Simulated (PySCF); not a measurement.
**Question.** Write Cartesian coordinates for Cu(hfac)(CO), `[O+]#[C-]->[Cu]1[O]C(=CC(=[O]->1)C(F)(F)F)C(F)(F)F` as optimised with PBE0-D3(BJ)/def2-SVP. (Singlet state.)

**Answer.** 
```
atom  x, y, z in Å
Cu1   -1.1357   -2.0270    0.2567
O2     0.7448   -1.5750   -0.0371
C3     1.1651   -0.4009   -0.1708
C4     2.6905   -0.3148   -0.3320
F5     3.1061   -1.1742   -1.2540
F6     3.2798   -0.6252    0.8219
F7     3.0984    0.9028   -0.6866
C8     0.4316    0.7892   -0.1560
C9    -0.9552    0.8146    0.0582
C10   -1.6100    2.2081    0.1101
F11   -2.9214    2.1186    0.2386
F12   -1.3398    2.8951   -1.0012
F13   -1.1297    2.9023    1.1437
O14   -1.7300   -0.1500    0.2305
H15    0.9575    1.7314   -0.2985
C16   -2.0506   -3.5678    0.4921
O17   -2.6299   -4.5276    0.6447
```

Any rigid rotation of these coordinates is as good. Atoms count from 1 in this order. Cu1 (copper bonded to C and 2 O) is planar (angles 134.7°, 131.4° and 93.9°, sum 360.0°, 0.01 Å off the plane of its three neighbours). Of the pairs four or more bonds apart, F7···H15 is among the closest relative to their van der Waals radii: 2.33 Å, 87 % of the sum of Bondi's values. The 4 C–C bonds span 1.398 Å (C3–C8) to 1.541 Å (C9–C10), a spread of 0.143 Å. The C–O distances run from 1.131 Å (C16–O17) to 1.254 Å (O2–C3), a spread of 0.123 Å.

Bonds between heavy atoms (Å): Cu1–O2 1.956, Cu1–O14 1.969, Cu1–C16 1.807, O2–C3 1.254, C3–C4 1.536, C3–C8 1.398, C4–F5 1.327, C4–F6 1.332, C4–F7 1.332, C8–C9 1.403, C9–C10 1.541, C9–O14 1.249, C10–F11 1.321, C10–F12 1.334, C10–F13 1.334, C16–O17 1.131.

Computed with PBE0-D3(BJ)/def2-SVP geometry optimisation, gas phase in PySCF.

Point group: C1 (no symmetry element, even within 0.4 Å). Stationary, but not proved a minimum. Torsions: O14–Cu1–O2–C3 0°, O2–Cu1–O14–C9 0°, Cu1–O2–C3–C4 178°, O2–C3–C8–C9 2°, C3–C8–C9–C10 177°.

Timing: the PBE0-D3(BJ)/def2-SVP geometry optimisation behind this (17 atoms in its input) took 5.6 min of wall time on 2 threads of Intel Xeon Platinum 8488C, with a peak memory of 2 GiB. The host was shared with other jobs.
